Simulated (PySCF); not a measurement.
Constitutional and geometric isomers with formula C3H4Cl2. Isolated molecules, 0 K electronic values unless said otherwise. Strings in code marks are SMILES.

Computed with M06-2X/def2-TZVP // B3LYP-D3(BJ)/def2-TZVP in PySCF. Excitations are Tamm–Dancoff values on a coarser integration grid. The basis has no diffuse functions, so Rydberg states are missing or too high.

```csv
species,S1–T1 gap (TDA) (eV),HOMO (eV)
`Cl/C(C)=C/Cl`,1.55,-8.36
`ClC1(Cl)CC1`,0.62,-9.18
`CC=C(Cl)Cl`,1.78,-8.40
```
